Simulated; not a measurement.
Values are calculated unless marked as measured or tabulated.
Species: Se. Configuration: [Ar] 3d10 4s2 4p4 (the NIST ground configuration).

Code: a radial shooting solver on a logarithmic mesh with Libxc functionals. Model: scalar-relativistic Kohn-Sham, SCAN, spin-polarised, spherical densities, finite nucleus; open shells are filled with parallel spins first; meta-GGA in the generalised Kohn-Sham scheme; Fermi nuclear charge, rms radius 4.14 fm.

Energy parts (Ry):
| part | energy |
|---|---|
| total | -4861.20424 |
| kinetic | 4960.62477 |
| electron-nucleus | -11719.20064 |
| Hartree | 2074.24265 |
| exchange-correlation | -176.87102 |

Orbitals (lengths in bohr, moments of r in powers of bohr; r(90%) holds 90 % of the orbital's charge):
1s up: occ. 1; eigenvalue (Ry) -921.5639; <1/r> 34.55; <r> 0.04409; r(90%) 0.0788
1s down: occ. 1; eigenvalue (Ry) -921.5544; <1/r> 34.55; <r> 0.04409; r(90%) 0.0788
2s up: occ. 1; eigenvalue (Ry) -119.1625; <1/r> 7.649; <r> 0.1957; r(90%) 0.303
2s down: occ. 1; eigenvalue (Ry) -119.1598; <1/r> 7.648; <r> 0.1957; r(90%) 0.303
2p up: occ. 3; eigenvalue (Ry) -104.6331; <1/r> 7.474; <r> 0.1711; r(90%) 0.279
2p down: occ. 3; eigenvalue (Ry) -104.6253; <1/r> 7.474; <r> 0.1711; r(90%) 0.279
3s up: occ. 1; eigenvalue (Ry) -16.12852; <1/r> 2.493; <r> 0.5727; r(90%) 0.853
3s down: occ. 1; eigenvalue (Ry) -16.11986; <1/r> 2.492; <r> 0.5728; r(90%) 0.853
3p up: occ. 3; eigenvalue (Ry) -11.52538; <1/r> 2.337; <r> 0.5888; r(90%) 0.900
3p down: occ. 3; eigenvalue (Ry) -11.51443; <1/r> 2.337; <r> 0.5887; r(90%) 0.900
3d up: occ. 5; eigenvalue (Ry) -3.97787; <1/r> 2.029; <r> 0.6315; r(90%) 1.05
3d down: occ. 5; eigenvalue (Ry) -3.96046; <1/r> 2.033; <r> 0.6290; r(90%) 1.04
4s up: occ. 1; eigenvalue (Ry) -1.38427; <1/r> 0.7299; <r> 1.806; r(90%) 2.70
4s down: occ. 1; eigenvalue (Ry) -1.22850; <1/r> 0.7329; <r> 1.806; r(90%) 2.71
4p up: occ. 3; eigenvalue (Ry) -0.55345; <1/r> 0.5808; <r> 2.254; r(90%) 3.48
4p down: occ. 1; eigenvalue (Ry) -0.40931; <1/r> 0.5681; <r> 2.330; r(90%) 3.66

The highest occupied level is 4p down at -5.569 eV. The electron density at the nucleus is 4.024e+04 e/bohr^3 (large components only).

Time and hardware: the calculation behind this took 0.23 s (wall time) on one thread (processor not recorded).
